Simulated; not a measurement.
Hg(OMe)2 (C₂H₆HgO₂). Charge 0, multiplicity 1. Geometry PBE-D4/def2-SVP, basis def2-TZVP.

Cartesian coordinates in Å:
```
Hg 0.471 0.325 -0.444
O -0.791 1.803 -0.917
C -2.168 1.510 -1.018
H -2.634 1.172 -0.060
H -2.418 0.750 -1.799
H -2.678 2.456 -1.310
O 1.911 -1.027 -0.134
C 2.029 -1.606 1.149
H 1.141 -2.209 1.460
H 2.239 -0.871 1.964
H 2.897 -2.303 1.108
```

```json
{"run": "A", "HOMO (eV)": "-6.15", "LUMO (eV)": "-2.23"}
{"run": "B", "HOMO (eV)": "-6.99", "LUMO (eV)": "-1.84"}
{"run": "C", "HOMO (eV)": "-9.79", "LUMO (eV)": "0.39"}
{"run": "D", "HOMO (eV)": "-5.84", "LUMO (eV)": "-2.42"}
{"run": "E", "HOMO (eV)": "-7.40", "LUMO (eV)": "-1.46"}
```

In the def2 sets Hg takes a core potential; there is no spin–orbit coupling. HSE06 is defined as in plane-wave codes, on full-range PBE exchange.

Question: The runs used HSE06, PBE, PBE0, r2SCAN, ωB97M-V. Estimate which is which.

Answer: A r2SCAN (0 % exact exchange); B HSE06 (range-separated); C ωB97M-V (range-separated); D PBE (0 % exact exchange); E PBE0 (25 % exact exchange). Exact exchange lowers occupied and raises empty levels; among semilocal functionals meta-GGAs tend to open the gap a little, and such runs are hard to tell apart. The gap grows from 3.43 eV (PBE) to 10.18 eV (ωB97M-V).

Timing: 5 timed runs behind this (inputs of 11 atoms) took 2.1 to 9 s of wall time each (median 3.8 s), on 4 threads of Intel Xeon Platinum 8259CL. Among them: PBE-D4/def2-TZVP single point, 2.1 s; wB97M-V/def2-TZVP single point, 9 s. Each time covers all that its run computed. The hosts were shared with other jobs. The program was a development build.
